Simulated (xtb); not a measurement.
C$_{2}$H$_{8}$N, charge +1, singlet, geometry from GFN2-xTB, atoms displaced at random by about 0.06 Å a coordinate; GFN2-xTB (xtb).

This input is right and runs as meant.

Input for xtb:
```
$ xtb mol.xyz --gfn 2 --chrg 1 --uhf 0 --ohess --json

# file mol.xyz
11

C      1.19828166    -0.42259095    -0.01128518
C      0.05497139     0.50850285     0.02196663
N     -1.19178450    -0.16512273    -0.10090603
H      2.14105809     0.04542439     0.07328952
H      1.39547108    -1.12802853     0.82419963
H      1.21477647    -0.98149051    -0.90052859
H      0.20502714     1.22891699    -0.93827998
H      0.16473780     1.35676513     0.96133701
H     -1.13302210    -0.78509914     0.85733620
H     -1.18516407    -0.83214380    -0.89796478
H     -2.06254396     0.57705984    -0.00269521
```

It converges to -10.83848 Eh.

Edit:
```diff
-$ xtb mol.xyz --gfn 2 --chrg 1 --uhf 0 --ohess --json
+$ xtb mol.xyz --gfn 2 --chrg 1 --uhf 0 --ohess --optimise --json
```

Problem. Predict the outcome of the edited job.

Solution. An option is misspelt. The program ignores the option; the run is otherwise unchanged.

Edit:
```diff
-$ xtb mol.xyz --gfn 2 --chrg 1 --uhf 0 --ohess --json
+$ xtb mol.xyz --gfn 2 --chrg 1 --uhf 0 --ohess --iterations 3 --json
```

Problem. What does the program do after this edit?

Solution. --iterations 3 is too few SCF cycles. The run doesn't converge: `-1- scf: Self consistent charge iterator did not converge`.

Edit:
```diff
-$ xtb mol.xyz --gfn 2 --chrg 1 --uhf 0 --ohess --json
+$ xtb mol.xyz --gfn 3 --chrg 1 --uhf 0 --ohess --json
```

Problem. What does the program do after this edit?

Solution. --gfn 3 names no method. The program accepts it and gives the same energy as the correct input, -10.83848 Eh, so here the slip does no harm.
